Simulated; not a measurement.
Values are calculated unless marked as measured or tabulated.
Ionisation ladder of thallium, from Tl XLV to Tl LXVI. Each ion is in the ground configuration listed by NIST, and IE = E(next ion) - E(this ion). Code: a radial shooting solver on a logarithmic mesh with Libxc functionals. Model: non-relativistic Kohn-Sham, LDA (Slater exchange, Perdew-Wang correlation), spin-unpolarised, spherical densities, point nucleus; relativity is left out, which matters for an element this heavy.

\begin{tabular}{lrrrrrrrrr}
species & configuration & E (hartree) & IE, Delta-SCF (eV) & -e(HOMO) (eV) & HOMO & <r> HOMO (bohr) & IE, NIST (eV) & kind & error (eV) \\ \hline
Tl XLV & [Kr] 4d1 & -17666.2235 & 2181.7 & 2150.3 & 4d & 0.367 & 2202 & theory & -20.3 \\
Tl XLVI & [Kr] & -17586.0457 & 2416.5 & 2386.0 & 4p & 0.378 & 2447 & theory & -30.5 \\
Tl XLVII & [Ar] 3d10 4s2 4p5 & -17497.2417 & 2477.7 & 2447.1 & 4p & 0.376 & 2508 & theory & -30.3 \\
Tl XLVIII & [Ar] 3d10 4s2 4p4 & -17406.1866 & 2539.3 & 2508.5 & 4p & 0.374 & 2574 & theory & -34.7 \\
Tl XLIX & [Ar] 3d10 4s2 4p3 & -17312.8709 & 2601.0 & 2570.1 & 4p & 0.372 & 2635 & theory & -34.0 \\
Tl L & [Ar] 3d10 4s2 4p2 & -17217.2867 & 2662.8 & 2631.9 & 4p & 0.370 & 2854 & theory & -191.2 \\
Tl LI & [Ar] 3d10 4s2 4p1 & -17119.4295 & 2724.7 & 2693.8 & 4p & 0.369 & 2925 & theory & -200.3 \\
Tl LII & [Ar] 3d10 4s2 & -17019.3000 & 2880.7 & 2850.6 & 4s & 0.372 & 3094 & theory & -213.3 \\
Tl LIII & [Ar] 3d10 4s1 & -16913.4365 & 2939.5 & 2910.6 & 4s & 0.371 & 3165 & semi-emp. & -225.2 \\
Tl LIV & [Ar] 3d10 & -16805.4129 & 5257.0 & 5185.3 & 3d & 0.159 & 5234 & theory & +23.0 \\
Tl LV & [Ar] 3d9 & -16612.2228 & 5401.4 & 5328.9 & 3d & 0.158 & 5371 & theory & +30.4 \\
Tl LVI & [Ar] 3d8 & -16413.7268 & 5547.1 & 5474.0 & 3d & 0.157 & 5518 & theory & +29.1 \\
Tl LVII & [Ar] 3d7 & -16209.8729 & 5694.3 & 5620.5 & 3d & 0.156 & 5674 & theory & +20.3 \\
Tl LVIII & [Ar] 3d6 & -16000.6102 & 5842.9 & 5768.4 & 3d & 0.155 & 5824 & theory & +18.9 \\
Tl LIX & [Ar] 3d5 & -15785.8882 & 5992.8 & 5917.6 & 3d & 0.154 & 5969 & theory & +23.8 \\
Tl LX & [Ar] 3d4 & -15565.6576 & 6144.0 & 6068.2 & 3d & 0.153 & 6241 & theory & -97.0 \\
Tl LXI & [Ar] 3d3 & -15339.8700 & 6296.5 & 6220.0 & 3d & 0.152 & 6392 & theory & -95.5 \\
Tl LXII & [Ar] 3d2 & -15108.4783 & 6450.2 & 6373.2 & 3d & 0.151 & 6560 & theory & -109.8 \\
Tl LXIII & [Ar] 3d1 & -14871.4369 & 6605.2 & 6527.5 & 3d & 0.150 & 6714 & theory & -108.8 \\
Tl LXIV & [Ar] & -14628.7020 & 7017.6 & 6950.7 & 3p & 0.174 & 7146 & theory & -128.4 \\
Tl LXV & [Ne] 3s2 3p5 & -14370.8085 & 7151.8 & 7084.6 & 3p & 0.173 & 7281 & theory & -129.2 \\
Tl LXVI & [Ne] 3s2 3p4 & -14107.9849 & 7286.4 & 7219.0 & 3p & 0.172 & 7430 & theory & -143.6 \\
\end{tabular}

Reference values: NIST Atomic Spectra Database (exp. = measured, semi-emp. = semi-empirical, theory = theoretical value adopted there). Errors are taken from the NIST values before rounding. The ionisation energy per charge of the ion left behind rises most, in proportion, at Tl LIV ([Ar] 3d10), from 55.462 to 97.351 eV. Relativity is left out here, which matters for elements this heavy. Spin polarisation and multiplet splitting are left out, so open shells lie too high by an amount that depends on their filling.

Beside tabulated values, note that spin-unpolarised runs miss the spin-polarisation part of the exchange energy of open shells.

Time and hardware: 23 timed runs behind this took 0.04 to 0.07 s of wall time each (median 0.05 s), on one thread (processor not recorded).
